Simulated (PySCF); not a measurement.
Ligands exchanged one at a time, Al N(CH3)2-I. All species are isolated molecules in the gas phase. One relaxed conformer stands for each flexible species; it need not be the lowest. Strings in code marks are SMILES.

The four lowest singlet excitations (Tamm–Dancoff). All values below come from PBE-D3(BJ)/def2-TZVP // B3LYP-D3(BJ)/def2-SVP (PySCF 2.14.0). Excitations are Tamm–Dancoff values on a coarser integration grid. The basis has no diffuse functions, so Rydberg states are missing or too high.

| state | energy (eV) | wavelength (nm) | oscillator strength |
|---|---|---|---|
| S1 | 3.90 | 318 | 0.004 |
| S2 | 4.35 | 285 | 0.009 |
| S3 | 4.67 | 266 | 0.140 |
| S4 | 4.98 | 249 | 0.069 |

Task: Identify which member gives these states.
(A) `C[N](C)[Al]([I])[I]` (C–N–Al–I torsion 0°)
(B) `C[N](C)[Al]([N](C)C)[N](C)C`
(C) `C[N](C)[Al]([I])[N](C)C` (C–N–Al–I torsion -20°, I–Al–N–C torsion -20°)

Result: C, `C[N](C)[Al]([I])[N](C)C` (C–N–Al–I torsion -20°, I–Al–N–C torsion -20°)
